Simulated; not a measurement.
Reactions of C₂H₆BrFSi (`C[Si](C)(F)Br`).

Calculated with an electronic-structure code (gas phase, PBE0-D4/def2-TZVP geometries, no zero-point term in ΔE). CCSD(T)/CBS is the MP2 limit (def2-TZVPP, def2-QZVPP) plus CCSD(T) − MP2 in def2-TZVPP, frozen cores. This one scheme is used for every species. Double bonds are as drawn, so ΔE can hold a change between cis and trans. DFT in def2-TZVPP. For As, Br, Se outer-core shells are correlated without core-valence functions, which leaves a few kJ/mol of doubt a bond. Scalar relativity is left out up to krypton. Each species was taken in one conformer, which may not be the lowest.

| reaction | PBE0-D4 (kJ/mol) | ωB97M-V (kJ/mol) | MP2/CBS(def2) (kJ/mol) |
| --- | --- | --- | --- |
| `C[Si](C)(F)Br` + `C1[SiH2][AsH]1` → `C[As]1C[SiH2]1` + `C[SiH](F)Br` | 47 | 49 | 43 |
| `C[Si](C)(F)Br` + `B/C(C)=C/C` → `B[Si](C)(C)F` + `C/C=C(\C)Br` | 209 | 218 | 221 |
| `C[Si](C)(F)Br` + `NC[SiH2]O` → `CO[SiH2]CN` + `C[SiH](F)Br` | 115 | 115 | 123 |
| `C[Si](C)(F)Br` + `OBF` → `CB(O)F` + `C[SiH](F)Br` | 3 | 4 | 7 |
| `C[Si](C)(F)Br` + `NC=[Se]` → `CNC=[Se]` + `C[SiH](F)Br` | 71 | 73 | 70 |
| `C[Si](C)(F)Br` + BH₃ → `B[Si](C)(C)F` + HBr | 130 | 140 | 151 |

**Question.** Give the CCSD(T)/CBS values in the same order. (An estimate is asked.)

**Answer.** The calculation gave: 45, 212, 116, 4, 69, 138 kJ/mol.

Largest T1 diagnostic: 0.017, for `NC=[Se]`.

Wall-clock times of runs on species here (2 to 14 atoms): PBE0-D4/def2-TZVPP single point (15 runs), 0.45 to 6 s each; PBE0-D4/def2-TZVP vibrational analysis (8 runs), 3.5 s to 2.5 min each. They ran on 2 to 4 threads of various AMD EPYC, Arm Neoverse and Intel Xeon processors (where recorded). Some hosts were shared with other jobs. The program was a development build.
